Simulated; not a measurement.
# Nudged elastic band run: FGaH4Se

Input file:

```yaml
crystal:
  periodic: [false, false, false]
  atoms:
    - { symbol: Ga, position_ang: [-0.767648, -0.994726, -0.163843] }
    - { symbol: F, position_ang: [0.681683, -1.729572, 0.515539] }
    - { symbol: H, position_ang: [-1.018449, -1.329328, -1.674156] }
    - { symbol: H, position_ang: [-1.80454, -0.489952, 0.899977] }
    - { symbol: H, position_ang: [1.890055, 0.892242, 0.169916] }
    - { symbol: Se, position_ang: [0.736177, 1.493061, -0.479547] }
    - { symbol: H, position_ang: [0.282721, 2.158175, 0.732014] }
basis:
  gaussian: { orbitals: def2-TZVP }
hamiltonian:
  xc: hf
neb:
  order_check: false
  images: 7
  f_tol: 0.05
  max_iterations: 60
  final_atoms:
    - { symbol: Ga, position_ang: [-0.84014861, -0.35936531, -0.33328984] }
    - { symbol: F, position_ang: [1.28362052, -1.26515254, 0.52866438] }
    - { symbol: H, position_ang: [-0.88102376, -1.28368327, -1.59453249] }
    - { symbol: H, position_ang: [-1.64310704, -0.54117027, 0.9965859] }
    - { symbol: H, position_ang: [1.82397737, -0.54202034, 0.4275098] }
    - { symbol: Se, position_ang: [0.29059891, 1.71701292, -0.66462916] }
    - { symbol: H, position_ang: [-0.03391839, 2.27427882, 0.63959141] }
  initial_path:
    images:
      - { positions_ang: [[-0.767648, -0.994726, -0.163843], [0.681683, -1.729572, 0.515539], [-1.018449, -1.329328, -1.674156], [-1.80454, -0.489952, 0.899977], [1.890055, 0.892242, 0.169916], [0.736177, 1.493061, -0.479547], [0.282721, 2.158175, 0.732014]] }
      - { positions_ang: [[-0.76498878, -0.90749876, -0.21040931], [0.79006672, -1.5969394, 0.51026318], [-1.04025391, -1.35948409, -1.66110041], [-1.75247072, -0.49134569, 0.91116674], [1.76363381, 0.65995, 0.21385652], [0.76127664, 1.54087498, -0.48191072], [0.24273523, 2.15434296, 0.71803399]] }
      - { positions_ang: [[-0.76232955, -0.82027152, -0.25697561], [0.89845045, -1.4643068, 0.50498735], [-1.06205882, -1.38964019, -1.64804482], [-1.70040143, -0.49273938, 0.92235649], [1.63721263, 0.42765801, 0.25779704], [0.78637628, 1.58868896, -0.48427444], [0.20274946, 2.15051091, 0.70405399]] }
      - { positions_ang: [[-0.75967033, -0.73304427, -0.30354192], [1.00683417, -1.3316742, 0.49971153], [-1.08386373, -1.41979628, -1.63498923], [-1.64833215, -0.49413306, 0.93354623], [1.51079144, 0.19536601, 0.30173756], [0.81147592, 1.63650293, -0.48663815], [0.16276369, 2.14667887, 0.69007398]] }
      - { positions_ang: [[-0.75701111, -0.64581703, -0.35010822], [1.1152179, -1.1990416, 0.49443571], [-1.10566864, -1.44995237, -1.62193364], [-1.59626286, -0.49552675, 0.94473598], [1.38437025, -0.03692598, 0.34567808], [0.83657555, 1.68431691, -0.48900187], [0.12277792, 2.14284682, 0.67609398]] }
      - { positions_ang: [[-0.77779548, -0.5742041, -0.34590362], [1.15731855, -1.21556934, 0.50299287], [-1.04950742, -1.4083851, -1.61508335], [-1.60797391, -0.50693763, 0.95769846], [1.49427203, -0.16319957, 0.36613601], [0.70008139, 1.69249091, -0.53290869], [0.08360384, 2.17570482, 0.66696833]] }
      - { positions_ang: [[-0.79857986, -0.50259117, -0.34169903], [1.19941921, -1.23209707, 0.51155004], [-0.9933462, -1.36681782, -1.60823306], [-1.61968495, -0.51834851, 0.97066094], [1.60417381, -0.28947316, 0.38659394], [0.56358723, 1.70066491, -0.57681552], [0.04442976, 2.20856282, 0.65784269]] }
      - { positions_ang: [[-0.81936423, -0.43097824, -0.33749443], [1.24151987, -1.2486248, 0.52010721], [-0.93718498, -1.32525055, -1.60138278], [-1.63139599, -0.52975939, 0.98362342], [1.71407559, -0.41574675, 0.40705187], [0.42709307, 1.70883892, -0.62072234], [0.00525568, 2.24142082, 0.64871705]] }
      - { positions_ang: [[-0.84014861, -0.35936531, -0.33328984], [1.28362052, -1.26515254, 0.52866438], [-0.88102376, -1.28368327, -1.59453249], [-1.64310704, -0.54117027, 0.9965859], [1.82397737, -0.54202034, 0.4275098], [0.29059891, 1.71701292, -0.66462916], [-0.03391839, 2.27427882, 0.63959141]] }
```

Launched with:

```bash
$ dft run input.yaml --threads 4 --pin off --max-ram 5120MiB --backend cpu --events-out ev --progress --plain --runs-dir out
```

Output, in part (warnings, iteration lines, the closing report on the highest movable image, with atoms numbered from 0):

```
NEB end point (image 0): max|allowed force component| = 2.499e-2 eV/Å (the criterion of neb.relax_end_points is 1.000e-2)
NEB end point (image 8): max|allowed force component| = 1.401e-2 eV/Å (the criterion of neb.relax_end_points is 1.000e-2)
NEB iter   1: max|band force component| = 4.402e0 eV/Å  barrier→ = 1.3778 eV  barrier← = 1.3457 eV  Δτ_max = 0.2000 Å  (307 SCF iters)
NEB iter   2: max|band force component| = 1.579e0 eV/Å  barrier→ = 0.8956 eV  barrier← = 0.8635 eV  Δτ_max = 0.1992 Å  (250 SCF iters)
NEB iter   3: max|band force component| = 8.297e-1 eV/Å  barrier→ = 0.9148 eV  barrier← = 0.8827 eV  Δτ_max = 0.2000 Å  (247 SCF iters)
NEB iter   4: max|band force component| = 2.835e0 eV/Å  barrier→ = 0.9709 eV  barrier← = 0.9388 eV  Δτ_max = 0.1008 Å  (254 SCF iters)
NEB iter   5: max|band force component| = 9.523e-1 eV/Å  barrier→ = 0.8221 eV  barrier← = 0.7900 eV  Δτ_max = 0.1381 Å  (233 SCF iters)
NEB iter   6: max|band force component| = 4.177e-1 eV/Å  barrier→ = 0.8152 eV  barrier← = 0.7831 eV  CI = image 4  Δτ_max = 0.0529 Å  (225 SCF iters)
NEB iter   7: max|band force component| = 3.389e-1 eV/Å  barrier→ = 0.8260 eV  barrier← = 0.7939 eV  CI = image 4  Δτ_max = 0.0439 Å  (218 SCF iters)
NEB iter   8: max|band force component| = 2.298e-1 eV/Å  barrier→ = 0.8218 eV  barrier← = 0.7897 eV  CI = image 4  Δτ_max = 0.0199 Å  (220 SCF iters)
NEB iter   9: max|band force component| = 5.803e-2 eV/Å  barrier→ = 0.8200 eV  barrier← = 0.7879 eV  CI = image 4  Δτ_max = 0.0261 Å  (218 SCF iters)
NEB iter  10: max|band force component| = 6.528e-2 eV/Å  barrier→ = 0.8187 eV  barrier← = 0.7866 eV  CI = image 4  Δτ_max = 0.0130 Å  (219 SCF iters)
NEB iter  11: max|band force component| = 1.629e-2 eV/Å  barrier→ = 0.8186 eV  barrier← = 0.7865 eV  CI = image 4  Δτ_max = 0.0000 Å  (598 SCF iters)
Total energy: -120407.90885355 eV, -4424.9090349559 hartree
Atom 0 at    -0.729337    -0.683669    -0.225571 Å, force     0.008154    -0.002351     0.004790 eV/Å
Atom 1 at     1.006366    -1.105259     0.480249 Å, force    -0.006086     0.002912     0.003850 eV/Å
Atom 2 at    -0.877335    -1.368289    -1.619136 Å, force    -0.000098     0.001207    -0.000226 eV/Å
Atom 3 at    -1.735104    -0.507234     0.954036 Å, force     0.004037     0.000608    -0.004474 eV/Å
Atom 4 at     1.285079     0.064107     0.177839 Å, force    -0.003358    -0.007827    -0.005226 eV/Å
Atom 5 at     0.718798     1.492540    -0.514190 Å, force    -0.004115     0.004364    -0.000498 eV/Å
Atom 6 at     0.331532     2.107704     0.746673 Å, force     0.001465     0.001088     0.001784 eV/Å
Dipole moment:    -0.160444     0.180544     0.039796 e Å
```

It converged. A vibrational analysis at the climbing image gives one clearly imaginary mode, 1437i cm⁻¹: a first-order saddle point. The orbitals stay closed-shell, which can raise the energy where a bond breaks towards radicals; this wasn't checked here.

Final band (atoms are numbered from 1 in the order of the input):

| image | path coordinate (Å) | energy (eV) | Ga1–F2 (Å) | H5–Se6 (Å) | Ga1–Se6 (Å) |
| --- | --- | --- | --- | --- | --- |
| 0 | 0.00 | 0.00 | 1.76 | 1.45 | 2.92 |
| 1 | 0.34 | 0.03 | 1.77 | 1.45 | 2.90 |
| 2 | 0.67 | 0.13 | 1.78 | 1.46 | 2.86 |
| 3 | 1.01 | 0.42 | 1.82 | 1.49 | 2.74 |
| 4 | 1.35 | 0.82 | 1.92 | 1.69 | 2.63 |
| 5 | 1.66 | 0.39 | 2.08 | 2.02 | 2.54 |
| 6 | 1.98 | 0.13 | 2.25 | 2.34 | 2.44 |
| 7 | 2.29 | 0.05 | 2.39 | 2.65 | 2.40 |
| 8 | 2.61 | 0.03 | 2.46 | 2.94 | 2.39 |

Run time: 3.5 min on 4 threads of Arm Neoverse N1, on a shared host, peak memory 0.44 GiB.
